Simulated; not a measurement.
Starting geometry of a relaxation: [H9Si4]+ (intended: bonds 9 H–Si, 3 Si–Si), torsions set: Si1-Si2-Si3-Si4 = 120 deg, Si2-Si3-Si4-H11 = 0 deg.

```xyz
13

Si     2.3649     2.1243     0.0851
Si     1.1047     0.1174     0.0888
Si    -0.9144    -0.8101     0.9236
Si    -2.3333    -1.5402    -0.8119
H      3.7174     1.9207    -0.4451
H      2.4062     2.6082     1.4673
H      1.5931     3.0337    -0.7701
H      1.7927    -0.8269    -0.8084
H     -0.4475    -1.8172     1.8947
H     -1.4206     0.3090     1.7402
H     -1.7174    -1.2923    -2.1074
H     -2.5314    -2.9752    -0.5839
H     -3.6144    -0.8515    -0.6726
```
Charge +1, spin multiplicity 1.

Method: PBE0/def2-TZVP, restricted.

After 43 energy evaluations the energy has fallen by 80.5 kJ/mol and it rearranges. Against the intended bonding: Newly counted as bonds: Si2–H11 (3.84 → 1.68 Å). The end point (C1): minimum.

Final geometry:
```xyz
13

Si     1.5941     1.8578    -0.3048
Si     0.7999    -0.3241     0.1249
Si    -0.9707    -0.8814     1.5401
Si    -1.6359    -1.0633    -0.6709
H      2.2195     1.8349    -1.6446
H      2.5561     2.1126     0.7911
H      0.4000     2.7296    -0.2324
H      1.6344    -1.5087    -0.1938
H     -0.8144    -2.1651     2.2490
H     -1.5842     0.2543     2.2540
H     -0.1648    -0.5010    -1.2406
H     -1.6088    -2.3622    -1.3732
H     -2.4252     0.0166    -1.2985
```

Bonds are judged by distance (1.2 times the sum of covalent radii, 1.32 for bridging hydrogen, 1.5 where pieces are held stiffly; atoms across a flat four-ring of two O, N, S or halogen bridges, and doubly bridged s-block atoms, are not joined).
